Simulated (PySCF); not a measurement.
C2ClO2Pt, doublet, at a GFN2-xTB geometry (such geometries of metal compounds can be far from the true shape) (the multiplicity is a formal guess) (core potentials on Pt); PySCF with DF-MN15/def2-SVP.

A correct input:

The PySCF input:
```python
from pyscf import gto, scf, dft

mol = gto.Mole()
mol.atom = '''
    Pt    0.003718   -0.115689    0.147536
    Cl   -1.931096   -0.881505   -0.352516
    O    -0.038803    1.923354   -1.903949
    C    -0.077151    1.695167   -0.783257
    O     2.833525   -0.133921    1.206670
    C     1.773961   -0.079523    0.793784
'''
mol.basis = 'def2-svp'
mol.ecp = {'Pt': 'def2-svp'}
mol.charge = 0
mol.spin = 1
mol.verbose = 4
mol.build()

mf = dft.UKS(mol)
mf.xc = 'mn15'
mf = mf.density_fit(auxbasis='def2-universal-jkfit')
mf.kernel()
```

It converges to -805.36763 Eh.

Edit:
```diff
 mf.xc = 'mn15'
+mf.disp = 'd3-bj'
 mf = mf.density_fit(auxbasis='def2-universal-jkfit')
```

Q: What happens when this is run?

A: The dispersion key is misspelt. The program stops before any SCF cycle: `ValueError: Unknown dispersion version d3-bj.`.

Edit:
```diff
 mol.atom = '''
-    Pt    0.003718   -0.115689    0.147536
-    Cl   -1.931096   -0.881505   -0.352516
-    O    -0.038803    1.923354   -1.903949
-    C    -0.077151    1.695167   -0.783257
-    O     2.833525   -0.133921    1.206670
-    C     1.773961   -0.079523    0.793784
+Pt    0.00702568   -0.21862066    0.27880356
+Cl   -3.64924211   -1.66580235   -0.66615892
+O    -0.07332629    3.63461192   -3.59794303
+C    -0.14579367    3.20340053   -1.48014156
+O     5.35458608   -0.25307358    2.28027616
+C     3.35229958   -0.15027643    1.50003489
 '''
```

Q: Predict the outcome of the edited job.

A: Coordinates in bohr were typed where the program reads ångström. The run doesn't converge: `SCF not converged.`.

Edit:
```diff
 mol.atom = '''
-    Pt    0.003718   -0.115689    0.147536
-    Cl   -1.931096   -0.881505   -0.352516
-    O    -0.038803    1.923354   -1.903949
-    C    -0.077151    1.695167   -0.783257
-    O     2.833525   -0.133921    1.206670
-    C     1.773961   -0.079523    0.793784
+Pt    0.00371783   -0.11568907    0.14753649
+Cl   -1.93109576   -0.88150464   -0.35251612
+O    -0.03880260    1.92335380   -1.90394946
+C    -0.07715069    1.69516656   -0.78325718
+O     2.83352493   -0.13392077    1.20667018
+C     1,77396054   -0.07952286    0.79378428
 '''
```

Q: What does the program do after this edit?

A: A coordinate of atom 6 has a decimal comma. The run doesn't converge: `SCF not converged.`.

Edit:
```diff
 '''
-mol.basis = 'def2-svp'
-mol.ecp = {'Pt': 'def2-svp'}
+mol.basis = 'def2-vsp'
+mol.ecp = {'Pt': 'def2-vsp'}
 mol.charge = 0
```

Q: Predict the outcome of the edited job.

A: The basis name is misspelt as def2-vsp. The program stops before any SCF cycle: `pyscf.lib.exceptions.BasisNotFoundError: def2-vsp`.
